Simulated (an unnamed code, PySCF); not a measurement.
Gas-phase reaction (SMILES): C[SiH2]O[SiH3] → C[SiH]O[SiH3] + H atom; the H-Si bond at the site shown breaks (other sites are not compared here).

Each molecule is optimised on its own at B3LYP-D3(BJ)/def2-TZVP (unnamed code), one conformer each, not searched for the lowest. Valence correlation only, unless marked. Open shells are spin-unrestricted. No spin-orbit coupling. Non-relativistic. CBS marks a two-point X^-3 extrapolation of the correlation energy; Hartree-Fock from the larger set. Thermal terms are rigid-rotor harmonic-oscillator values from B3LYP-D3(BJ) frequencies (unnamed code or PySCF) at 298.15 K and 1 atm. 1 Eh = 627.5095 kcal/mol. Atoms have translation alone.

| species | E, CCSD(T)/CBS(cc-pV(T+d)Z,cc-pV(Q+d)Z) (unnamed code) (Eh) | E, r2SCAN-D4/def2-TZVPD (unnamed code + dftd4) (Eh) | H - E (Eh) |
|---|---|---|---|
| C[SiH2]O[SiH3] | -696.27618 | -697.16831 | 0.09233 |
| C[SiH]O[SiH3] | -695.61814 | -696.51928 | 0.08266 |
| H atom | -0.49995 | -0.49993 | 0.00236 |

### Question
Work out ΔE and ΔH at 298.15 K at the first level, then ΔH at the second.

### Answer

1. ΔE = [(-695.61814) + (-0.49995)] - [(-696.27618)] = 0.15809 Eh = 99.2 kcal/mol at CCSD(T)/CBS(cc-pV(T+d)Z,cc-pV(Q+d)Z).
2. The terms H - E add up to -0.00731 Eh, so ΔH = (0.15809 + (-0.00731))×627.5095 = 94.6 kcal/mol.
3. At r2SCAN-D4/def2-TZVPD the same steps give ΔE = 93.6 and ΔH = 89.0 kcal/mol, a shift of -5.6 from the first level.
4. These values are not checked against measurement here, since the tables used lack a sound gas-phase enthalpy of formation for at least one species.
